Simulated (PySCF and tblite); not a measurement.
Values are calculated unless marked as measured or tabulated.
System: C4H6F2SSe, numbered as in [F:1][CH:2]([F:3])[C@@H:4]1[CH2:5][S:6][CH2:7][Se:8]1.

Motion: inversion of the 5-membered ring (4–5–6–7–8). GFN2-xTB gives an electronic barrier of 3.4 kcal/mol and a reaction energy of 1.1 kcal/mol.

Spin–orbit effects of heavy atoms on shieldings are missing.

What does PBE0/pcSseg-1 + D3(BJ) give on GFN2-xTB geometries?

A barrier of 4.3 kcal/mol, 0.9 above the tight-binding barrier (from unrounded values), a reaction energy of 1.4 kcal/mol and, with GFN2-xTB thermal terms, ΔG‡(298 K) = 4.6 kcal/mol and k = 2.5×10⁹ s⁻¹ (1 equivalent path).

Programs: tblite and PySCF.

Run time: the calculation behind this (14 atoms in its input) needed 2 min of wall time on one thread of Arm Neoverse V1, with a peak memory of 0.83 GiB. The host was shared, so the time is rough.
